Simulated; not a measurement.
A single point on C2H7BOSe.

```yaml
crystal:
  periodic: [false, false, false]
  atoms:
    - {symbol: B, position_ang: [-0.184862, 1.405886, 1.233588]}
    - {symbol: C, position_ang: [-0.309015, 0.409220, 0.062942]}
    - {symbol: Se, position_ang: [0.353299, -0.600621, 1.881292]}
    - {symbol: O, position_ang: [0.599036, 0.334796, -0.912062]}
    - {symbol: C, position_ang: [0.557238, -0.836649, -1.705240]}
    - {symbol: H, position_ang: [-1.183087, 1.734656, 1.802679]}
    - {symbol: H, position_ang: [0.814311, 2.060235, 1.296657]}
    - {symbol: H, position_ang: [-1.242963, -0.115970, -0.154658]}
    - {symbol: H, position_ang: [-0.991315, -1.050448, 2.265635]}
    - {symbol: H, position_ang: [1.247105, -0.686885, -2.533566]}
    - {symbol: H, position_ang: [0.869760, -1.701248, -1.110628]}
    - {symbol: H, position_ang: [-0.452507, -1.008071, -2.092640]}
basis:
  gaussian: {orbitals: def2-TZVPP}
hamiltonian: {xc: pbe}
correlation: {method: rpa}
```

```sh
$ dft run in.yaml --threads 4 --pin off --events-out ev --progress --plain --max-ram 10444MiB
```

Shortened log:

```
Functional definition: PBE
1632 factors; integrals over basis functions are off by at most 1.2e-3 eV
mean field evaluation 1: about -70229.6872 eV, gradient 8.0e1 eV
mean field evaluation 2: about -70229.6764 eV, gradient 8.0e1 eV
mean field evaluation 4: about -70242.9977 eV, gradient 3.7e1 eV
mean field evaluation 8: about -70246.1906 eV, gradient 7.3e-1 eV
mean field evaluation 16: about -70246.1913 eV, gradient 7.2e-4 eV
mean field -70246.19134690 eV, -2581.4999174199 hartree, gradient 6.0e-6 eV, S^2 0.000000; 1 other end points of the search recorded, 0 dependent functions left out
13 core orbitals not correlated: weight in the atoms' cores, before any rotation towards them, 1.000 or more for the frozen orbitals, at most 0.000 for the correlated occupied ones
reference -70182.64840746 eV, -2579.1647574666 hartree; 20, 20 occupied and 237, 237 virtual orbitals, 1632 factors
Total energy: -70225.53481573 eV, -2580.7408039008 hartree
```

Hardware: 4 threads of an AMD EPYC 9R45 on a shared host. Wall time 3 s, peak host memory 0.83 GiB.
